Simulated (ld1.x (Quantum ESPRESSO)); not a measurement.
## Reading a pseudo-wave (uranium)

Columns: radius, all-electron u(r) and pseudo u(r) of the 5f shell (level -3.34 eV) of uranium in the configuration [Xe] 4f14 5d10 5f3 6s2 6p6 6d1 7s2 7p0; PBE, scalar-relativistic, TM semilocal scheme, ld1.x (Quantum ESPRESSO) 7.5.

| r (bohr) | all-electron | pseudo |
| --- | --- | --- |
| 0.168 | 0.3500 | -0.0099 |
| 0.335 | 0.2874 | -0.1178 |
| 0.503 | -0.1895 | -0.3721 |
| 0.670 | -0.5808 | -0.6370 |
| 0.838 | -0.7928 | -0.8019 |
| 1.005 | -0.8653 | -0.8655 |
| 1.172 | -0.8570 | -0.8570 |
| 1.340 | -0.8074 | -0.8074 |
| 1.508 | -0.7396 | -0.7396 |
| 1.675 | -0.6666 | -0.6666 |
| 1.842 | -0.5947 | -0.5947 |
| 2.010 | -0.5269 | -0.5269 |
| 2.178 | -0.4653 | -0.4653 |
| 2.345 | -0.4107 | -0.4107 |
| 2.512 | -0.3625 | -0.3625 |
| 2.680 | -0.3200 | -0.3200 |
| 2.848 | -0.2829 | -0.2829 |
| 3.015 | -0.2508 | -0.2508 |
| 3.182 | -0.2228 | -0.2228 |
| 3.350 | -0.1983 | -0.1983 |
| 3.518 | -0.1767 | -0.1767 |
| 3.685 | -0.1580 | -0.1580 |
| 3.852 | -0.1414 | -0.1414 |
| 4.020 | -0.1267 | -0.1267 |
| 4.188 | -0.1137 | -0.1137 |
| 4.355 | -0.1022 | -0.1022 |

**Question.** How many radial nodes do the two functions have?

**Answer.** The all-electron 5f function has n − l − 1 = 1; the pseudo-wave has 0, since the states of the same l below it are removed with the core.

**Question.** At about which radius was the pseudo-wave matched?

**Answer.** 1.10 bohr, where the columns begin to agree (steps of 0.17 bohr).

**Question.** Where does each function peak?

**Answer.** Outermost all-electron maximum near 1.00 bohr, pseudo maximum near 1.00 bohr (to the table’s step).

**Question.** Is the pseudo-wave norm-conserving?

**Answer.** Yes: the TM semilocal scheme keeps the norm inside the radius equal to the all-electron one, which fixes the energy derivative of the logarithmic derivative at the level.

Cost: the calculation behind this took 2.5 s (wall time) on one thread (processor not recorded).
